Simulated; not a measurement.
Candidate structures and what became of them. W(O)2(OH)2, drawn as [O]=[W](=[O])([OH])[OH]. Multiplicity 1 throughout.

Start A:

```xyz
7

W      0.4763     0.0374     0.0499
O      1.5998     0.8230    -0.9470
O      1.2601    -0.7612     1.3232
O     -0.4875    -1.1977    -0.9608
H     -0.7642    -1.9291    -1.5290
O     -0.7256     1.2763     0.7517
H     -1.3588     1.7512     1.3120
```
Charge 0, spin multiplicity 1.

Method: B3LYP (VWN5)/def2-TZVP with def2 ECPs, restricted.

```
                                     start                                                                                                                  first stationary point  final structure  point group; torsions O4-W1-O6-H7 (°)  ΔE (kcal/mol)
-  ---------------------------------------  --------------------------------------------------------------------------------------------------------------------------------------  ---------------  -------------------------------------  -------------
A       torsions set: O4-W1-O6-H7 = 90 deg                                                                                                                                 minimum       same bonds                                C2; 110            0.0
B      torsions set: O4-W1-O6-H7 = -60 deg                                                                                                                                 minimum       same bonds                               C2; -110            0.0
C        torsions set: O4-W1-O6-H7 = 0 deg                                                                                                                                 minimum       same bonds                               C2; -110            0.0
D    flat 2D drawing taken as the geometry  saddle of order 2 (C2v; mode on O; against the end: O–W 1.76/1.81/1.92 against 1.72/1.89 Å; sorted bond angles differing by up to 70°)       same bonds                               Cs; -112            0.5
E      torsions set: O4-W1-O6-H7 = 180 deg                                                                                                                                 minimum       same bonds                                C2; 110            0.0
F  reference geometry (rough xTB geometry)                                                                                                                                 minimum       same bonds                                C2; 110            0.0
G      torsions set: O4-W1-O6-H7 = 120 deg                                                                                                                                 minimum       same bonds                                C2; 110            0.0
```

A symmetric start tends to keep its symmetry and may stop on a saddle point; such points were followed down their imaginary modes. ΔE is the electronic energy of the final structure above the lowest one found. Bonds are judged by distance (1.2 times the sum of covalent radii, 1.32 for bridging hydrogen, 1.5 where pieces are held stiffly; atoms across a flat four-ring of two O, N, S or halogen bridges, and doubly bridged s-block atoms, are not joined). These are local relaxations, not a global search.
Spin–orbit coupling is left out, which matters for heavy atoms.
